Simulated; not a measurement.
Species: the gold ion Au3+. Configuration: [Kr] 4d10 4f14 5s1 5p6 5d8 5f1 (not the ground configuration).

Method: Dirac Kohn-Sham, BLYP, spin-unpolarised, spherical densities, point nucleus; open shells fill j = l - 1/2 first; computed with a radial shooting solver on a logarithmic mesh with Libxc functionals.

Energy parts (eV):
total: -518152.37
kinetic: 595522.91
electron-nucleus: -1301794.97
Hartree: 198043.62
exchange-correlation: -9923.93

Orbitals (lengths in bohr, moments of r in powers of bohr; r(max) is where P^2 peaks; r(90%) holds 90 % of the orbital's charge):
orbital  occ.  eigenvalue (eV)  r(90%)   r(max)  small-component weight
1s1/2       2        -80714.42  0.0308  0.01041                9.01e-02
2s1/2       2        -14269.98   0.110  0.06037                2.06e-02
2p1/2       2        -13684.66  0.0967  0.04445                2.07e-02
2p3/2       4        -11848.13   0.108  0.05183                1.84e-02
3s1/2       2        -3404.700   0.270   0.1699                6.89e-03
3p1/2       2        -3141.917   0.261   0.1586                6.83e-03
3p3/2       4        -2736.646   0.283   0.1736                6.17e-03
3d3/2       4        -2301.029   0.256   0.1352                6.05e-03
3d5/2       6        -2213.936   0.263   0.1393                5.87e-03
4s1/2       2        -776.7814   0.584   0.3831                2.34e-03
4p1/2       2        -664.7710   0.595   0.3813                2.24e-03
4p3/2       4        -567.5181   0.643   0.4122                1.98e-03
4d3/2       4        -384.4253   0.674   0.4051                1.78e-03
4d5/2       6        -366.3082   0.690   0.4146                1.72e-03
4f5/2       6        -131.3596   0.791   0.3729                1.35e-03
4f7/2       8        -127.5273   0.802   0.3775                1.32e-03
5s1/2       1        -154.3666    1.31   0.8448                6.03e-04
5p1/2       2        -117.4353    1.42   0.8906                5.22e-04
5p3/2       4        -100.0472    1.55   0.9674                4.47e-04
5d3/2       4         -49.0952    2.03    1.141                2.82e-04
5d5/2       4         -47.0371    2.09    1.172                2.67e-04
5f5/2       1         -12.4327    5.48    3.026                3.51e-05
5f7/2       0         -12.3957    5.51    3.047                3.46e-05

The highest occupied level is 5f5/2 at -12.433 eV. Summed over all electrons, <r^2> = 49.39 bohr^2, which gives a Langevin (diamagnetic) susceptibility term of -39.1 x 10^-6 cm^3/mol.

Cost: the run behind this took 0.18 s (wall time) on one thread (processor not recorded).
